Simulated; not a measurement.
C$_{4}$H$_{10}$N, charge -1, singlet, at a GFN2-xTB geometry of the parent state (a state made from the parent by changing its charge) (a gas-phase anion, which may not be bound at this level); the program with CAM-B3LYP/STO-3G.

Input for the program:
Input:
```yaml
crystal:
  periodic: [false, false, false]
  atoms:
    - {symbol: C, position_ang: [0.19015195, 1.21024700, -0.90299999]}
    - {symbol: C, position_ang: [0.03242255, 0.04208387, 0.08152079]}
    - {symbol: C, position_ang: [0.52550450, -1.26421204, -0.61543363]}
    - {symbol: C, position_ang: [-1.44634897, -0.16396132, 0.45490665]}
    - {symbol: N, position_ang: [0.77388566, 0.15688990, 1.26245358]}
    - {symbol: H, position_ang: [-0.40178292, 1.04011783, -1.79922751]}
    - {symbol: H, position_ang: [-0.14568609, 2.13415615, -0.43541975]}
    - {symbol: H, position_ang: [1.23304723, 1.32920529, -1.19355765]}
    - {symbol: H, position_ang: [0.43150083, -2.09978383, 0.07115875]}
    - {symbol: H, position_ang: [-0.08013764, -1.44392391, -1.49952948]}
    - {symbol: H, position_ang: [1.56825145, -1.15958780, -0.90388770]}
    - {symbol: H, position_ang: [-1.52798287, -0.95846955, 1.19019740]}
    - {symbol: H, position_ang: [-1.84204757, 0.74969235, 0.89091934]}
    - {symbol: H, position_ang: [-2.02909234, -0.42089903, -0.42560978]}
    - {symbol: H, position_ang: [1.56635023, 0.78631822, 1.15981821]}
basis:
  gaussian:
    orbitals: STO-3G
hamiltonian:
  xc: cam_b3lyp
total_charge: -1
```

What the program printed (banner, timings and long lists left out):

```
Functional definition: CAM-B3LYP
495 factors; integrals over basis functions are off by at most 3.5e-5 eV
200 factors; integrals over basis functions are off by at most 2.5e-6 eV
mean field evaluation 1: about -5716.1076 eV, gradient 3.4e1 eV
mean field evaluation 2: about -5716.4635 eV, gradient 3.5e1 eV
mean field evaluation 4: about -5719.8028 eV, gradient 6.1e-1 eV
mean field evaluation 8: about -5719.7646 eV, gradient 1.9e-2 eV
mean field -5719.76458038 eV, -210.1974713332 hartree, gradient 1.7e-5 eV, S^2 0.000000; 0 other end points of the search recorded, 0 dependent functions left out
reference -5719.76467243 eV, -210.1974747161 hartree; 21, 21 occupied and 14, 14 virtual orbitals, 495 factors
Total energy: -5719.76467243 eV, -210.1974747161 hartree
```
